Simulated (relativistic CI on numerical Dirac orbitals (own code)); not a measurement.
# Level scheme of Mt58+

Computed by Dirac-Coulomb-Breit CI, KLI orbitals optimised for each configuration, a model potential for QED, unscaled Slater integrals (own radial code, finite nucleus).

CI space (outside the closed core [Ar] 3d10): 4s2 4p6 4d10 4f5, 4s2 4p6 4d9 4f6, 4s2 4p6 4d10 4f4 5s, 4s2 4p5 4d10 4f6, 4s2 4p6 4d10 4f4 5p, 4s2 4p6 4d10 4f3 5s2, 4s 4p6 4d10 4f6, 4s2 4p6 4d10 4f3 5s 5p, 4s2 4p6 4d10 4f4 5d, 4s2 4p6 4d10 4f3 5s 5d, 4s2 4p6 4d10 4f3 5p2, 4p6 4d10 4f7, 4s2 4p5 4d10 4f4 5s2. Levels of other configurations are missing.

The lowest level is 4s2 4p6 4d10 4f5 4G°_5/2, with 34 % of that term; Hund's rules for 4s2 4p6 4d10 4f5 give 6H° with J = 5/2, of which the calculation keeps J, while another term leads.

| No. | Configuration | Term | J | E (cm⁻¹) | % | Landé g | Lifetime (s) |
| --- | --- | --- | --- | --- | --- | --- | --- |
| 1 | 4s2 4p6 4d10 4f5 | 4G° | 5/2 | 0 | 34 | 0.775 |  |
| 2 | 4s2 4p6 4d10 4f5 | 4G° | 7/2 | 255136 | 39 | 0.984 | 1.65e-06 |
| 3 | 4s2 4p6 4d10 4f5 | 6H° | 5/2 | 269402 | 30 | 0.907 | 1.93e-06 |
| 4 | 4s2 4p6 4d10 4f5 | 4F° | 3/2 | 278133 | 39 | 0.828 | 3.16e-06 |
| 5 | 4s2 4p6 4d10 4f5 | 4D° | 1/2 | 299035 | 36 | -0.002 | 2.24e-03 |
| 6 | 4s2 4p6 4d10 4f5 | 2L° | 15/2 | 302307 | 30 | 0.984 |  |
| 7 | 4s2 4p6 4d10 4f5 | 2H° | 9/2 | 316073 | 24 | 0.998 | 2.36e-04 |
| 8 | 4s2 4p6 4d10 4f5 | 2I° | 11/2 | 329370 | 21 | 0.991 | 3.08e-02 |
| 9 | 4s2 4p6 4d10 4f5 | 2K° | 13/2 | 335757 | 24 | 0.982 | 3.28e-03 |
| 10 | 4s2 4p6 4d10 4f5 | 2G° | 7/2 | 357548 | 21 | 1.040 | 3.52e-05 |
| 11 | 4s2 4p6 4d10 4f5 | 2H° | 9/2 | 384105 | 19 | 1.045 | 1.71e-04 |
| 12 | 4s2 4p6 4d10 4f5 | 2D° | 5/2 | 403957 | 20 | 1.204 | 1.59e-05 |
| 13 | 4s2 4p6 4d10 4f5 | 2H° | 11/2 | 417549 | 25 | 1.071 | 2.77e-04 |
| 14 | 4s2 4p6 4d10 4f5 | 4P° | 3/2 | 427520 | 25 | 1.447 | 8.64e-05 |
| 15 | 4s2 4p6 4d10 4f5 | 4D° | 7/2 | 538338 | 27 | 1.217 | 2.82e-05 |
| 16 | 4s2 4p6 4d10 4f5 | 6H° | 9/2 | 544049 | 41 | 1.046 | 9.04e-07 |
| 17 | 4s2 4p6 4d10 4f5 | 6F° | 5/2 | 557322 | 34 | 0.919 | 8.47e-07 |
| 18 | 4s2 4p6 4d10 4f5 | 4M° | 15/2 | 564274 | 36 | 1.046 | 1.86e-06 |
| 19 | 4s2 4p6 4d10 4f5 | 6F° | 7/2 | 568386 | 23 | 1.071 | 1.10e-06 |
| 20 | 4s2 4p6 4d10 4f5 | 4F° | 3/2 | 571225 | 45 | 0.777 | 1.28e-06 |
| 21 | 4s2 4p6 4d10 4f5 | 6H° | 11/2 | 572049 | 39 | 1.044 | 1.77e-06 |
| 22 | 4s2 4p6 4d10 4f5 | 2P° | 1/2 | 574470 | 47 | 0.169 | 1.23e-06 |
| 23 | 4s2 4p6 4d10 4f5 | 4L° | 13/2 | 579638 | 30 | 1.042 | 2.05e-06 |
| 24 | 4s2 4p6 4d10 4f5 | 4M° | 17/2 | 581480 | 51 | 1.015 | 2.64e-06 |
| 25 | 4s2 4p6 4d10 4f5 | 4F° | 5/2 | 597858 | 19 | 1.165 | 1.36e-06 |
| 26 | 4s2 4p6 4d10 4f5 | 4G° | 7/2 | 606234 | 37 | 0.973 | 2.44e-06 |
| 27 | 4s2 4p6 4d10 4f5 | 6F° | 9/2 | 610220 | 25 | 1.072 | 2.28e-06 |
| 28 | 4s2 4p6 4d10 4f5 | 2N° | 21/2 | 615804 | 46 | 1.023 |  |
| 29 | 4s2 4p6 4d10 4f5 | 4L° | 15/2 | 615826 | 47 | 1.001 | 4.01e-06 |
| 30 | 4s2 4p6 4d10 4f5 | 2N° | 19/2 | 616843 | 38 | 1.021 | 1.77e-03 |
| 31 | 4s2 4p6 4d10 4f5 | 4P° | 3/2 | 621488 | 39 | 1.595 | 2.75e-06 |
| 32 | 4s2 4p6 4d10 4f5 | 4H° | 9/2 | 622694 | 35 | 1.038 | 3.23e-06 |
| 33 | 4s2 4p6 4d10 4f5 | 2M° | 17/2 | 624151 | 53 | 0.994 | 1.63e-03 |
| 34 | 4s2 4p6 4d10 4f5 | 2H° | 11/2 | 627566 | 25 | 1.000 | 5.17e-06 |
| 35 | 4s2 4p6 4d10 4f5 | 4K° | 13/2 | 627851 | 30 | 0.998 | 3.60e-06 |
| 36 | 4s2 4p6 4d10 4f5 | 2K° | 13/2 | 635659 | 33 | 1.008 | 5.65e-06 |
| 37 | 4s2 4p6 4d10 4f5 | 4I° | 9/2 | 646995 | 24 | 1.041 | 2.13e-06 |
| 38 | 4s2 4p6 4d10 4f5 | 6F° | 11/2 | 648231 | 25 | 1.125 | 2.25e-06 |
| 39 | 4s2 4p6 4d10 4f5 | 4G° | 5/2 | 654209 | 37 | 0.848 | 4.29e-06 |
| 40 | 4s2 4p6 4d10 4f5 | 2K° | 15/2 | 663089 | 41 | 1.059 | 9.12e-06 |
| 41 | 4s2 4p6 4d10 4f5 | 2F° | 7/2 | 667802 | 25 | 1.132 | 3.20e-06 |
| 42 | 4s2 4p6 4d10 4f5 | 4G° | 5/2 | 676878 | 42 | 1.057 | 1.50e-06 |
| 43 | 4s2 4p6 4d10 4f5 | 2H° | 11/2 | 678477 | 34 | 0.977 | 3.36e-06 |
| 44 | 4s2 4p6 4d10 4f5 | 4H° | 7/2 | 687708 | 35 | 0.870 | 5.48e-06 |
| 45 | 4s2 4p6 4d10 4f5 | 2D° | 3/2 | 688067 | 30 | 1.227 | 2.93e-06 |
| 46 | 4s2 4p6 4d10 4f5 | 2H° | 11/2 | 695353 | 38 | 1.057 | 4.27e-06 |
| 47 | 4s2 4p6 4d10 4f5 | 2G° | 9/2 | 699015 | 28 | 1.028 | 1.06e-05 |
| 48 | 4s2 4p6 4d10 4f5 | 2D° | 5/2 | 701699 | 36 | 1.202 | 5.04e-06 |
| 49 | 4s2 4p6 4d10 4f5 | 2F° | 7/2 | 702547 | 25 | 1.111 | 2.22e-06 |
| 50 | 4s2 4p6 4d10 4f5 | 2I° | 13/2 | 702565 | 29 | 1.040 | 4.75e-06 |
| 51 | 4s2 4p6 4d10 4f5 | 4P° | 1/2 | 737813 | 47 | 1.351 | 1.40e-06 |
| 52 | 4s2 4p6 4d10 4f5 | 4F° | 3/2 | 744875 | 31 | 1.044 | 1.21e-06 |
| 53 | 4s2 4p6 4d10 4f5 | 4I° | 9/2 | 751767 | 22 | 1.002 | 1.58e-06 |
| 54 | 4s2 4p6 4d10 4f5 | 6P° | 7/2 | 756297 | 34 | 1.224 | 2.55e-06 |
| 55 | 4s2 4p6 4d10 4f5 | 4I° | 13/2 | 759036 | 29 | 1.085 | 2.68e-06 |
| 56 | 4s2 4p6 4d10 4f5 | 2L° | 17/2 | 775252 | 40 | 1.062 | 2.25e-05 |
| 57 | 4s2 4p6 4d10 4f5 | 2H° | 11/2 | 780508 | 30 | 1.082 | 7.96e-06 |
| 58 | 4s2 4p6 4d10 4f5 | 2H° | 9/2 | 794183 | 32 | 0.995 | 8.82e-06 |
| 59 | 4s2 4p6 4d10 4f5 | 2K° | 15/2 | 808884 | 33 | 1.085 | 1.51e-05 |
| 60 | 4s2 4p6 4d10 4f5 | 2I° | 13/2 | 822232 | 42 | 1.051 | 1.21e-05 |
| 61 | 4s2 4p6 4d10 4f5 | 2H° | 11/2 | 824402 | 35 | 1.097 | 8.14e-06 |
| 62 | 4s2 4p6 4d10 4f5 | 4D° | 5/2 | 827077 | 34 | 1.168 | 3.09e-06 |
| 63 | 4s2 4p6 4d10 4f5 | 2F° | 7/2 | 828214 | 37 | 1.117 | 5.63e-06 |
| 64 | 4s2 4p6 4d10 4f5 | 4F° | 9/2 | 828248 | 28 | 1.127 | 3.91e-06 |
| 65 | 4s2 4p6 4d10 4f5 | 4F° | 5/2 | 840594 | 35 | 1.007 | 2.83e-06 |
| 66 | 4s2 4p6 4d10 4f5 | 6H° | 15/2 | 852068 | 34 | 1.081 | 9.58e-07 |
| 67 | 4s2 4p6 4d10 4f5 | 4I° | 11/2 | 852458 | 33 | 1.064 | 6.94e-07 |
| 68 | 4s2 4p6 4d10 4f5 | 2P° | 3/2 | 853529 | 31 | 1.263 | 6.91e-06 |
| 69 | 4s2 4p6 4d10 4f5 | 6H° | 13/2 | 861663 | 37 | 1.063 | 9.39e-07 |
| 70 | 4s2 4p6 4d10 4f5 | 4D° | 1/2 | 873909 | 43 | 0.697 | 1.29e-05 |

Energies count from the lowest computed level; ° marks odd parity; lifetimes are radiative, by E1, M1, E2, M2, E3 decay to levels of this space only; some are left blank where a channel outside the calculation adds to the decay or the decay crosses a small, uncertain gap.

The mean weight of the leading LS term, summed over parents, in these 70 levels is 33 %, and that of the leading jj configuration (from the same eigenvectors) 94 %, so jj coupling describes them better and the LS labels are nominal.

At this charge energies of transitions that change n are usually good to better than 1 %, and those within a shell (Δn = 0) to a few per cent.

LS names give the leading component of a level, which can be under half, so a name can repeat, a term be missing and a line seem to break the LS rules.

The run behind this took 22 s of wall time on one thread (processor not recorded).
